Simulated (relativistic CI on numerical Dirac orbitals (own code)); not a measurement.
Radial Dirac CI calculation of Es VI: levels, rates and radial parameters.

Command:

```sh
python run_levels.py task.json out
```

Input:

```
atom Es  Z=99  charge=5  electrons=94
nucleus A=252  rms_radius_fm=5.8505
hamiltonian dirac-coulomb  breit=on  qed=on  c_scale=1
orbitals kli  potential=per-configuration
slater_scale 0.85
correlation p86
mixing on
configurations
  [Rn] 5f8
  [Xe] 4f14 5d10 5f10 6s2 6p4
  [Xe] 4f14 5d10 5f9 6s2 6p5
  [Rn] 5f7 6d
end
```

Hardware: one thread of Neoverse-V1, on a shared host. Rates were computed among at most 200 levels.

Q: How large is the problem, and how long does it take?

A: 6086 determinants at the lowest M give 6086 levels; 38 SCF iterations in all; about 8.8 s of CPU and 0.27 GiB at the peak.
